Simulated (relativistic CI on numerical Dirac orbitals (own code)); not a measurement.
# Calculated levels, Rg8+

Computed by Dirac-Coulomb-Breit CI, orbitals from a KLI potential per configuration, QED by a radiative potential, unscaled Slater integrals (own radial code, finite nucleus).

Configurations in the expansion (outside the closed core [Xe] 4f14 5d10 6s2): 5f¹⁴6p⁶6d³, 5f¹⁴6p⁶6d²7s, 5f¹⁴6p⁶6d²6f, 5f¹⁴6p⁶6d²7p, 5f¹⁴6p⁶6d7s7p, 5f¹⁴6p⁵6d⁴, 5f¹⁴6p⁶6d6f7s, 5f¹⁴6p⁶6d²6g, 5f¹⁴6p⁶6d²7d, 5f¹⁴6p⁶6d²8s, 5f¹⁴6p⁶6d²8p, 5f¹⁴6p⁶6d²5g, 5f¹⁴6p⁵6d³6f, 5f¹³6p⁶6d⁴, 5f¹⁴6p⁶6d²7f, 5f¹⁴6p⁶6d5g7p, 5f¹⁴6p⁵6d³7s, 5f¹⁴6p⁶6d²9s, 5f¹³6p⁶6d³7s, 5f¹⁴6p⁶6d²9p, 5f¹³6p⁶6d³5g, 5f¹⁴6p⁶6d5g6f, 5f¹⁴6p⁶6d6g7p, 5f¹⁴6p⁶6d7s², 5f¹⁴6p⁶6f7s², 5f¹⁴6p⁶7s²7p, 5f¹⁴6p⁶6g7s², 5f¹⁴6p⁶7s²7d, 5f¹⁴6p⁶6d6f², 5f¹⁴6p⁶6f²7s, 5f¹⁴6p⁶6f³, 5f¹⁴6p⁶6f²7p, 5f¹⁴6p⁶6f²6g, 5f¹⁴6p⁶6f²7d, 5f¹⁴6p⁶6d7p², 5f¹⁴6p⁶7s7p², 5f¹⁴6p⁶6f7p², 5f¹⁴6p⁶7p³, 5f¹⁴6p⁶6g7p², 5f¹⁴6p⁶7p²7d, 5f¹⁴6p⁶6d5g7s, 5f¹⁴6p⁶5g7s², 5f¹⁴6p⁶5g6f7s, 5f¹⁴6p⁶5g7s7p, 5f¹⁴6p⁶5g6g7s, 5f¹⁴6p⁶5g7s7d, 5f¹⁴6p⁶6d6f7p, 5f¹⁴6p⁶6f7s7p, 5f¹⁴6p⁶6f6g7p, 5f¹⁴6p⁶6f7p7d, 5f¹⁴6p⁶6d5g², 5f¹⁴6p⁶5g²7s, 5f¹⁴6p⁶5g²6f, 5f¹⁴6p⁶5g²7p, 5f¹⁴6p⁶5g²6g, 5f¹⁴6p⁶5g²7d, 5f¹⁴6p⁶6d6g7s, 5f¹⁴6p⁶6f6g7s, 5f¹⁴6p⁶6g7s7p, 5f¹⁴6p⁶6g²7s, 5f¹⁴6p⁶6g7s7d, 5f¹⁴6p⁶6d6g², 5f¹⁴6p⁶6f6g², 5f¹⁴6p⁶6g²7p, 5f¹⁴6p⁶6g³, 5f¹⁴6p⁶6g²7d. Double excitations out of closed p, d and f shells are left out; levels of such configurations are missing from the list, as are those of other unlisted configurations, and high levels can miss mixing partners. These lack a partner that the ground configuration has and come out too high: 5f¹⁴6p⁶6d²8s, 5f¹⁴6p⁶6d²8p, 5f¹⁴6p⁶6d²5g, 5f¹⁴6p⁵6d³6f, 5f¹⁴6p⁶6d²7f.

The lowest level is 5f¹⁴6p⁶6d³ ⁴F3/2, with 57 % of that term; Hund's rules for 5f¹⁴6p⁶6d³ give ⁴F with J = 3/2, in agreement.

| No. | Configuration | Term | J | E (eV) | % | Lifetime (s) |
| --- | --- | --- | --- | --- | --- | --- |
| 1 | 5f¹⁴6p⁶6d³ | ⁴F | 3/2 | 0.0000 | 57 |  |
| 2 | 5f¹⁴6p⁶6d³ | ⁴F | 5/2 | 3.0095 | 87 | 2.48e-03 |
| 3 | 5f¹⁴6p⁶6d³ | ⁴P | 3/2 | 3.8383 | 38 | 2.82e-03 |
| 4 | 5f¹⁴6p⁶6d³ | ⁴F | 7/2 | 4.1287 | 48 | 6.90e-02 |
| 5 | 5f¹⁴6p⁶6d³ | ²G | 9/2 | 4.3197 | 42 | 3.03e+01 |
| 6 | 5f¹⁴6p⁶6d³ | ⁴P | 1/2 | 4.4058 | 56 | 7.30e-03 |
| 7 | 5f¹⁴6p⁶6d³ | ⁴P | 5/2 | 6.7501 | 59 | 6.51e-03 |
| 8 | 5f¹⁴6p⁶6d³ | ⁴F | 7/2 | 7.2330 | 50 | 1.11e-03 |
| 9 | 5f¹⁴6p⁶6d³ | ⁴F | 9/2 | 7.6728 | 53 | 1.94e-03 |
| 10 | 5f¹⁴6p⁶6d³ | ⁴P | 3/2 | 8.3054 | 43 | 7.96e-04 |
| 11 | 5f¹⁴6p⁶6d³ | ²P | 1/2 | 8.4008 | 54 | 1.40e-03 |
| 12 | 5f¹⁴6p⁶6d³ | ²H | 11/2 | 8.8641 | 99 | 4.23e-03 |
| 13 | 5f¹⁴6p⁶6d³ | ²D | 5/2 | 9.1902 | 53 | 1.80e-03 |
| 14 | 5f¹⁴6p⁶6d³ | ²D | 5/2 | 9.6149 | 41 | 2.46e-03 |
| 15 | 5f¹⁴6p⁶6d³ | ²F | 7/2 | 9.9754 | 84 | 2.94e-03 |
| 16 | 5f¹⁴6p⁶6d³ | ²D | 3/2 | 11.6187 | 43 | 9.76e-04 |
| 17 | 5f¹⁴6p⁶6d³ | ²G | 9/2 | 11.7787 | 54 | 8.29e-04 |
| 18 | 5f¹⁴6p⁶6d³ | ²D | 3/2 | 13.9192 | 79 | 7.51e-04 |
| 19 | 6d²(3F)7s | ⁴F | 3/2 | 14.5848 | 82 | 2.52e-04 |
| 20 | 5f¹⁴6p⁶6d³ | ²D | 5/2 | 14.9469 | 66 | 4.65e-04 |
| 21 | 6d²(3F)7s | ⁴F | 5/2 | 15.3295 | 57 | 1.58e-04 |
| 22 | 6d²(3P)7s | ⁴P | 1/2 | 17.4976 | 74 | 1.08e-04 |
| 23 | 6d²(3F)7s | ⁴F | 7/2 | 18.3686 | 91 | 1.44e-04 |
| 24 | 6d²(3F)7s | ⁴F | 5/2 | 19.1273 | 38 | 1.19e-04 |
| 25 | 6d²(3P)7s | ⁴P | 3/2 | 19.7365 | 86 | 1.13e-04 |
| 26 | 6d²(3F)7s | ⁴F | 9/2 | 19.9663 | 59 | 1.28e-04 |
| 27 | 6d²(3F)7s | ²F | 5/2 | 20.2465 | 50 | 8.86e-05 |
| 28 | 6d²(1D)7s | ²D | 3/2 | 21.0044 | 46 | 9.85e-05 |
| 29 | 6d²(1G)7s | ²G | 7/2 | 21.1013 | 68 | 1.01e-04 |
| 30 | 6d²(3P)7s | ²P | 1/2 | 21.9062 | 77 | 8.37e-05 |
| 31 | 6d²(1G)7s | ²G | 9/2 | 23.3335 | 59 | 9.87e-05 |
| 32 | 6d²(1D)7s | ²D | 5/2 | 24.1560 | 52 | 9.04e-05 |
| 33 | 6d²(3F)7s | ²F | 7/2 | 24.5648 | 61 | 7.27e-05 |
| 34 | 6d²(3P)7s | ²P | 3/2 | 25.5102 | 63 | 7.57e-05 |
| 35 | 6d²(3F)7p | ⁴G° | 5/2 | 26.3715 | 54 | 2.81e-10 |
| 36 | 6d²(1S)7s | ²S | 1/2 | 27.5554 | 76 | 7.63e-05 |
| 37 | 6d²(3F)7p | ²D° | 3/2 | 27.6996 | 40 | 7.67e-11 |
| 38 | 6d²(3P)7p | ⁴D° | 1/2 | 29.5083 | 44 | 8.80e-11 |
| 39 | 6d²(3F)7p | ⁴G° | 7/2 | 30.7771 | 58 | 1.38e-10 |
| 40 | 6d²(3F)7p | ⁴F° | 5/2 | 30.8965 | 35 | 9.74e-11 |
| 41 | 5f¹⁴6p⁶6d7s² | ²D | 3/2 | 31.6830 | 96 | 2.75e-07 |
| 42 | 5f¹⁴6p⁶6d²7p | ²D° | 3/2 | 31.8026 | 29 | 1.01e-10 |
| 43 | 6d²(3P)7p | ⁴P° | 1/2 | 32.1325 | 43 | 9.60e-11 |
| 44 | 6d²(1G)7p | ²H° | 9/2 | 32.3325 | 39 | 1.13e-10 |
| 45 | 6d²(1D)7p | ²F° | 5/2 | 32.4840 | 26 | 7.20e-11 |
| 46 | 6d²(1G)7p | ²F° | 7/2 | 32.8663 | 38 | 6.69e-11 |
| 47 | 6d²(3P)7p | ⁴D° | 3/2 | 33.0337 | 39 | 7.18e-11 |
| 48 | 5f¹⁴6p⁶6d7s² | ²D | 5/2 | 35.8267 | 97 | 3.54e-07 |
| 49 | 6d²(1G)7p | ²F° | 7/2 | 35.9178 | 32 | 6.92e-11 |
| 50 | 6d²(3F)7p | ²G° | 9/2 | 36.2913 | 30 | 7.94e-11 |
| 51 | 6d²(1D)7p | ²P° | 3/2 | 36.5907 | 25 | 7.00e-11 |
| 52 | 6d²(1D)7p | ²F° | 5/2 | 36.7622 | 32 | 7.87e-11 |
| 53 | 6d²(3F)7p | ⁴F° | 3/2 | 38.3439 | 33 | 3.45e-11 |
| 54 | 6d²(3F)7p | ⁴F° | 5/2 | 38.5168 | 33 | 3.46e-11 |
| 55 | 6d²(3F)7p | ⁴D° | 1/2 | 38.6248 | 69 | 3.35e-11 |
| 56 | 6d²(3F)7p | ²G° | 7/2 | 38.6959 | 38 | 3.34e-11 |
| 57 | 6d²(1S)7p | ²P° | 1/2 | 39.5433 | 73 | 7.32e-11 |
| 58 | 6d²(3P)7p | ⁴P° | 3/2 | 41.1210 | 22 | 4.06e-11 |
| 59 | 5f¹⁴6p⁶6d7s7p | ⁴F° | 3/2 | 41.2594 | 70 | 9.70e-11 |
| 60 | 6d²(3F)7p | ⁴G° | 9/2 | 42.1723 | 61 | 4.84e-11 |
| 61 | 6d²(3F)7p | ⁴D° | 5/2 | 42.2038 | 28 | 3.44e-11 |
| 62 | 6d²(3F)7p | ⁴F° | 7/2 | 42.2824 | 47 | 3.65e-11 |
| 63 | 6d²(3F)7p | ⁴D° | 3/2 | 42.4996 | 44 | 3.56e-11 |
| 64 | 5f¹⁴6p⁶6d7s7p | ⁴F° | 5/2 | 42.6455 | 33 | 6.51e-11 |
| 65 | 5f¹⁴6p⁶6d7s7p | ⁴D° | 1/2 | 42.8222 | 35 | 3.91e-11 |
| 66 | 6d²(3P)7p | ⁴D° | 7/2 | 43.0752 | 39 | 3.30e-11 |
| 67 | 6d²(3P)7p | ²S° | 1/2 | 43.3202 | 27 | 3.85e-11 |
| 68 | 5f¹⁴6p⁶6d7s7p | ⁴D° | 3/2 | 43.3395 | 21 | 4.27e-11 |
| 69 | 6d²(3P)7p | ⁴S° | 3/2 | 43.6498 | 26 | 3.01e-11 |
| 70 | 6d²(1D)7p | ²D° | 5/2 | 43.6780 | 56 | 3.64e-11 |

Energies count from the lowest computed level; ° marks odd parity; lifetimes are radiative, by E1, M1, E2 decay to levels of this space only. Percentages are summed over parent terms; the parents shown are those of the largest component, closed shells are left out there.

The mean weight of the leading LS term, summed over parents, in these 70 levels is 52 %, and that of the leading jj configuration (from the same eigenvectors) 89 %, so jj coupling describes them better and the LS labels are nominal.

At this charge configurations can still be misplaced by up to about 7 % of their energy. Terms inside the open d or f shell come out 10 to 20 % too wide with unscaled integrals. Levels and lines within the n = 5 or 6 shells can be off by up to 10 % or somewhat more, and those that change n by about 2 %, since core polarisation is missing.

LS names give the leading component of a level, which can be under half, so a name can repeat, a term be missing and a line seem to break the LS rules.

The run behind this took 15 s (wall time) on one thread of Intel Xeon 6975P-C (Granite Rapids). The host was shared with other jobs, which can slow a run.
